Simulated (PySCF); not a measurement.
Cu(py)(CF3), C₆H₅CuF₃N (singlet state).
Bonds: Cu1–N2, Cu1–C13, N2–C3, N2–C7, C3–C4, C4–C5, C5–C6, C6–C7, C13–F14, C13–F15, C13–F16. Hydrogens: H8 on C3; H9 on C4; H10 on C5; H11 on C6; H12 on C7.

Computed by this run: PBE0-D3(BJ)/def2-SVP geometry optimisation, gas phase (PySCF); density fitting, grid level 1; the optimiser is geomeTRIC in internal coordinates, started from a GFN2-xTB structure with every atom displaced at random (about 0.03 Å).

Step 0: E = -60543.2894 eV
```
atom  x, y, z in Å  |  force x, y, z in eV/Å
Cu1     0.0764   -0.0605   -1.7919   -0.428   0.408  -1.363
N2     -0.0206   -0.0123    0.1169    0.049  -0.288   0.110
C3     -0.6115    1.0014    0.7871    2.388  -1.428   1.287
C4     -0.4886    1.0383    2.1848   -3.407   2.826   0.018
C5     -0.0471   -0.0467    2.8709    0.190   0.853   3.273
C6      0.5172   -1.0561    2.1810    1.289  -2.679  -0.034
C7      0.5554   -1.0254    0.8072   -1.188   1.478  -0.024
H8     -0.9248    1.8365    0.2218   -0.830   0.957  -0.788
H9     -1.0470    1.8828    2.7627    1.272  -1.275  -1.092
H10    -0.0604   -0.0448    4.0116   -0.033  -0.073  -1.495
H11     0.9427   -1.9247    2.7183   -0.141   0.322  -0.325
H12     0.9807   -1.8161    0.2452    0.583  -0.879  -0.740
C13    -0.0339    0.0636   -3.8403    2.344  -0.725   0.157
F14    -1.1016   -0.5069   -4.4243    0.131   0.552  -0.089
F15     1.0874   -0.6856   -4.4007   -1.661   1.141   0.797
F16     0.1414    1.3226   -4.3838   -0.556  -1.191   0.308
```

Step 1: E = -60543.8136 eV
```
atom  x, y, z in Å  |  force x, y, z in eV/Å
Cu1     0.0678   -0.0381   -1.8150   -0.304   0.292  -0.421
N2      0.0168   -0.0222    0.1057    0.264  -0.216   0.911
C3     -0.5113    0.9859    0.8130   -0.789   1.263  -0.845
C4     -0.5998    1.0877    2.1984    0.677  -1.673  -0.989
C5     -0.0274   -0.0065    2.8482   -0.053   0.025   1.248
C6      0.5557   -1.0885    2.1833   -0.330   0.592  -0.492
C7      0.5395   -1.0492    0.7936    0.240  -0.293  -0.024
H8     -0.9256    1.7852    0.1913   -0.030   0.062   0.003
H9     -1.1321    1.8966    2.6940    0.169   0.104   0.043
H10    -0.0466   -0.0178    3.9368    0.026  -0.089   0.245
H11     0.9912   -1.9405    2.7095   -0.039   0.107   0.042
H12     0.9673   -1.8590    0.1962   -0.014  -0.031   0.031
C13    -0.0109    0.0586   -3.7728    1.236  -0.435  -0.112
F14    -1.1124   -0.4127   -4.3700   -0.543  -0.310  -0.101
F15     1.0289   -0.6991   -4.3246   -0.567   0.375   0.319
F16     0.1644    1.2856   -4.3212    0.055   0.228   0.141
```

Task: Estimate the geometry and energy of step 2. (The exact step hangs on the optimiser's Hessian estimate; all steps are aligned on step 1, rigid shifts and turns removed.)

Result: E = -60543.4916 eV, largest force 4.196 eV/Å
```
atom  x, y, z in Å  |  force x, y, z in eV/Å
Cu1     0.0333   -0.0026   -1.8427   -0.122   0.028   0.547
N2      0.0090    0.0008    0.0906    0.283  -0.183  -0.803
C3     -0.5267    1.0452    0.7259   -0.094  -1.391   0.608
C4     -0.5681    0.9443    2.1074    0.037   1.151   1.522
C5     -0.0083   -0.0213    2.9709    0.061  -0.716  -4.134
C6      0.5449   -1.0735    2.2014   -0.200   0.487   0.648
C7      0.5096   -1.0178    0.8046    0.427  -0.419  -0.266
H8     -1.0104    1.8614    0.1433    0.478  -0.485   0.441
H9     -1.0256    1.7681    2.5722   -0.852   1.410   0.907
H10    -0.0368    0.0102    4.0401   -0.076   0.119   0.702
H11     0.9981   -1.9329    2.6796    0.183  -0.335   0.063
H12     0.9427   -1.8429    0.2013   -0.239   0.371   0.409
C13     0.0115    0.0510   -3.7413    0.026  -0.010  -0.051
F14    -1.1016   -0.3993   -4.3471   -0.667  -0.540  -0.158
F15     1.0170   -0.6948   -4.2558    0.435  -0.362  -0.293
F16     0.1772    1.2702   -4.2840    0.319   0.876  -0.141
```

The energy changes by +0.3220 eV. The first-order estimate −F·Δx gives -0.7391 eV and the mean of the old and new forces, exact on a quadratic surface, +0.3302 eV. The step makes an angle of 58° with the force vector and moves no atom by more than 0.207 Å. The energy falls at the start of this step and ends higher, so the step passed the lowest point of its straight line.

The cost below is that of the whole optimisation. The run took 2.2 min wall, 5.8 min CPU on AMD EPYC 9R45, 2 threads (shared host), and the process peaked at 1.0 GiB of memory.
